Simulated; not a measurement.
C₁₂H₁₀N₂Zr⁺, that is ZrCp2(CN)2 with one electron fewer. Charge 1, multiplicity 2. Geometry PBE-D4/def2-SVP; atoms count from 1.

```xyz
25

Zr   -0.515    0.166   -0.046
C     1.511   -0.718   -1.318
C     0.975    0.366   -2.082
C    -0.304   -0.030   -2.554
C    -0.581   -1.367   -2.049
C     0.532   -1.777   -1.279
H     2.528   -0.772   -0.908
H     1.473    1.319   -2.302
H    -0.960    0.559   -3.209
H    -1.475   -1.964   -2.267
H     0.650   -2.752   -0.788
C     1.136   -0.560    1.744
C    -0.144   -0.563    2.351
C    -0.599    0.797    2.406
C     0.399    1.641    1.793
C     1.469    0.811    1.390
H     1.796   -1.430    1.632
H    -0.677   -1.434    2.752
H    -1.546    1.139    2.847
H     0.350    2.733    1.707
H     2.420    1.151    0.960
C    -1.197    2.174   -0.655
N    -1.617    3.227   -0.998
C    -2.314   -1.055    0.334
N    -3.312   -1.660    0.541
```

In the def2 sets Zr takes a core potential; there is no spin–orbit coupling. Single mean-field runs in def2-TZVP are fitted with def2-universal-jkfit.

Problem. Estimate the Mulliken populations from the PBE0/def2-TZVP orbitals of the program.

Solution. 
```tsv
atom	charge (e)	spin (α − β)	d electrons
Zr1	0.55	0.05	2.19
C2	-0.11	0.18	–
C3	-0.11	-0.06	–
C4	-0.10	0.21	–
C5	-0.11	0.11	–
C6	-0.12	-0.01	–
H7	0.20	0.00	–
H8	0.20	0.00	–
H9	0.22	-0.01	–
H10	0.22	0.00	–
H11	0.20	0.00	–
C12	-0.12	0.13	–
C13	-0.11	-0.06	–
C14	-0.04	0.31	–
C15	-0.13	-0.02	–
C16	-0.13	0.09	–
H17	0.20	0.00	–
H18	0.21	0.00	–
H19	0.22	-0.01	–
H20	0.22	0.00	–
H21	0.20	0.00	–
C22	-0.27	-0.03	–
N23	-0.02	0.08	–
C24	-0.26	-0.03	–
N25	-0.02	0.08	–
```
Mulliken values depend strongly on the basis.

Problem. Where does the spin sit?

Solution. Summed by element: Zr 0.05, C 0.82, H -0.04, N 0.16, of 1 unpaired in all. Largest on single atoms: C14 0.31, C4 0.21, C2 0.18.

Problem. And the Mayer bond orders between heavy atoms (over 0.3)?

Solution. Zr1–C2 0.32 (2.55 Å); Zr1–C3 0.33 (2.53 Å); Zr1–C4 0.32 (2.53 Å); Zr1–C5 0.33 (2.52 Å); Zr1–C6 0.34 (2.53 Å); Zr1–C12 0.32 (2.54 Å); Zr1–C13 0.34 (2.53 Å); Zr1–C15 0.35 (2.53 Å); Zr1–C16 0.33 (2.53 Å); Zr1–C22 0.90 (2.21 Å); Zr1–C24 0.90 (2.21 Å); C2–C3 1.20 (1.43 Å); C2–C6 1.12 (1.44 Å); C3–C4 1.28 (1.42 Å); C4–C5 1.13 (1.46 Å); C5–C6 1.34 (1.41 Å); C12–C13 1.28 (1.42 Å); C12–C16 1.07 (1.45 Å); C13–C14 1.19 (1.44 Å); C14–C15 1.16 (1.44 Å); C15–C16 1.32 (1.41 Å); C22–N23 2.78 (1.18 Å); C24–N25 2.78 (1.18 Å).
